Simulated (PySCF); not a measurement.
[Lu(mal)]2+ at several levels of theory

Computed with PySCF 2.14.0 (density fitting, no spin-orbit coupling) at the geometry relaxed with PBE0:

```xyz
9
[Lu(mal)]2+ (singlet in the valence; each metal's 4f electrons, 14 of them, lie in its core potential, out of spins and levels)
Lu    0.0000    0.0000   -0.4491
O     1.2962    0.0000    1.0631
O    -1.2962    0.0000    1.0631
C     1.2167    0.0000    2.3657
C    -1.2167    0.0000    2.3657
C     0.0000    0.0000    3.0425
H     2.1775    0.0000    2.9028
H    -2.1775    0.0000    2.9028
H     0.0000    0.0000    4.1355
```

```csv
level,basis,state,HOMO (eV),gap (eV),charge on Lu1 (e),population of f-type functions on Lu1 (polarisation alone where 4f lies in the core),dipole about the centre of mass (D),largest force component (eV/Å)
PBE0,"Lu lcecp-1-SVP with ECP60, O def2-SVP, C def2-SVP, H def2-SVP",singlet,-17.12,4.45,1.78,0.06,0.57,0.01
r2SCAN,the same,singlet,-16.30,3.19,1.77,0.05,0.64,0.30
revPBE,the same,singlet,-16.13,2.68,1.67,0.05,1.07,0.70
```

In the lcecp rows the 4f levels are missing from HOMO and gap, and the state counts the valence alone.

Charges are Mulliken's, which hang on the basis. The relaxation used the grid (50, 194), these runs (75, 302) or, all-electron (x2c bases, spin-free X2C Hamiltonian), (99, 590).

Task: What does PBE0 with Lu lcecp-1-TZVP with ECP60, O def2-TZVP, C def2-TZVP, H def2-TZVP give here?

Result: state singlet, HOMO (eV) -16.98, gap (eV) 4.42, charge on Lu1 (e) 1.95, population of f-type functions on Lu1 (polarisation alone where 4f lies in the core) 0.05, dipole about the centre of mass (D) 0.56, largest force component (eV/Å) 0.50. Time: 28 s on 2 threads of Arm Neoverse V1, on a shared host, from free ions and atoms.

In the first row's basis the gap widens with exact exchange: 2.7 to 3.2 eV for revPBE, r2SCAN (none); 4.4 eV for PBE0 (a fixed share).

An lcecp potential fixes the number of 4f electrons, so in runs with it no electron can move into or out of that shell.
